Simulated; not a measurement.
A set of 12 reactions (redistribution), with CCSD(T)/CBS values in kJ/mol:

```
                                                                                                 reaction      ΔE
                              `O=[C]([SiH3])[SnH3]` + `B[SiH](C)Cl` → `B[SiH](Cl)[SnH3]` + `CC(=O)[SiH3]`   -43.6
`[F][Zr]([F])([F])[I]` + `[NH2][Ti]([OH])([OH])[F]` → `[NH2][Zr]([F])([F])[F]` + `[OH][Ti]([OH])([F])[I]`     3.3
                                `F[Si](F)(Cl)Cl` + `C#C/C=C\[SiH3]` → `C#C[Si](F)(Cl)Cl` + `F/C=C/[SiH3]`   166.5
                                              `FCOB[SiH2]S` + `C#CO[SiH3]` → `FCOBO[SiH3]` + `C#C[SiH2]S`  -296.0
                                  `O[B-]1(O)OC=CC=[O+]1` + `OB(S)Cl` → `OB(O)S` + `O[B-]1(Cl)OC=CC=[O+]1`   -24.6
            `[NH2][In]([OH])[C](=O)O` + `[CH3][GeH2][Br]` → `[NH2][In]([OH])[Br]` + `[CH3][GeH2][C](=O)O`   -48.8
                                                      `BN(C)[SiH2]N` + `CBCC` → `BN(C)[SiH3]` + `CBC(C)N`   134.3
                                             `CBC[SiH2]O` + `[F][GeH2][SH]` → `O[SiH2][GeH2][F]` + `CBCS`   101.9
                               `C[SiH2][B](C)[AlH2]` + `O[BH][GeH3]` → `C[SiH2]BO` + `C[B]([AlH2])[GeH3]`    -1.6
                                            `C[O][AlH][F]` + `FC[SiH2]F` → `C[O][AlH][CH2]F` + `F[SiH2]F`    42.9
                    `N[Si](F)(F)Cl` + `N[SiH2][S][GeH2][NH2]` → `N[SiH2]S[Si](N)(F)F` + `[NH2][GeH2][Cl]`     3.3
                                  `N=C(N)[Se][SiH3]` + `F[CH2][InH2]` → `FC[Se][SiH3]` + `N=[C](N)[InH2]`    -4.3
```

Program: an electronic-structure code. Geometries: PBE0-D4/def2-TZVP. ΔE: electronic, gas phase. CCSD(T)/CBS is the MP2 limit (def2-TZVPP, def2-QZVPP) plus CCSD(T) − MP2 in def2-TZVPP, frozen cores. This one scheme is used for every species. Double bonds are as drawn, so ΔE can hold a change between cis and trans. DFT in def2-TZVPP. B3LYP here is the variant with VWN-RPA as its local correlation; programs differ in this. def2 core potentials past Kr. For Br, Ge, I, In, Se, Sn, Ti, Zr outer-core shells are correlated without core-valence functions, which leaves a few kJ/mol of doubt a bond. Scalar relativity is left out up to krypton. One conformer a species, not always the lowest. Close contacts that the SMILES don't draw, and that count in the energies: S···B 2.15 Å in `CBCS`.

(1) Give the mean, mean absolute and largest difference (level minus CCSD(T)/CBS, kJ/mol) for: r2SCAN-D4, B3LYP-D4, ωB97X-V, PBE, r2SCAN, PBE0, B3LYP, HF/def2-TZVPP, SCS-MP2/def2-TZVPP, CCSD(T)/def2-TZVPP, HF/def2-QZVPP, MP2/def2-QZVPP, SCS-MP2/def2-QZVPP, HF/CBS(def2). (Best estimate.)

The largest T1 diagnostic in the set is 0.024, for `[NH2][Ti]([OH])([OH])[F]` (customary mark 0.02).

CCSD(T)/CBS is a level of theory with its own doubt, and the functionals carry their triple-zeta basis error, so these figures describe this set and don't rank the functionals.

## Answers

(1) The program gave:
| level | mean | mean absolute | largest |
| --- | --- | --- | --- |
| r2SCAN-D4 | 0.7 | 4.4 | 11.8 |
| B3LYP-D4 | 1.6 | 4.1 | 14.0 |
| ωB97X-V | 1.2 | 4.3 | 16.0 |
| PBE | -0.8 | 10.5 | 36.7 |
| r2SCAN | 0.7 | 4.4 | 11.9 |
| PBE0 | 0.1 | 6.4 | 26.1 |
| B3LYP | 1.8 | 4.5 | 15.2 |
| HF/def2-TZVPP | 5.4 | 11.6 | 54.8 |
| SCS-MP2/def2-TZVPP | 1.1 | 3.0 | 8.7 |
| CCSD(T)/def2-TZVPP | 0.8 | 1.9 | 3.4 |
| HF/def2-QZVPP | 5.7 | 11.9 | 55.4 |
| MP2/def2-QZVPP | 0.1 | 4.0 | -9.9 |
| SCS-MP2/def2-QZVPP | 0.9 | 2.9 | -8.1 |
| HF/CBS(def2) | 5.7 | 12.0 | 55.4 |

Wall-clock times of runs on species here (5 to 15 atoms): PBE0-D4/def2-TZVPP single point (48 runs), 0.6 to 14 s each on 2 to 8 threads, plus one NVIDIA H100 GPU for 4 of the runs; r2SCAN-D4/def2-TZVPP single point (48 runs), 1.1 to 17 s each on 2 to 8 threads, plus one NVIDIA H100 GPU for 4 of the runs; wB97X-V/def2-TZVPP single point (48 runs), 1.4 to 51 s each on 2 to 8 threads, plus one NVIDIA H100 GPU for 4 of the runs; MP2/def2-QZVPP single point (45 runs), 3.8 to 68 s each on 2 to 8 threads, plus one NVIDIA H100 GPU for 6 of the runs; PBE0-D4/def2-TZVP relaxation (48 runs), 2.6 s to 3.5 min each on 2 to 8 threads, plus one NVIDIA H100 GPU for 7 of the runs; PBE0-D4/def2-TZVP vibrational analysis (32 runs), 4.1 s to 3.8 min each on 2 to 8 threads, plus one NVIDIA H100 GPU for 3 of the runs. They ran on various AMD EPYC, Arm Neoverse and Intel Xeon processors (where recorded). Some hosts and some GPUs were shared, and the program was a development build.
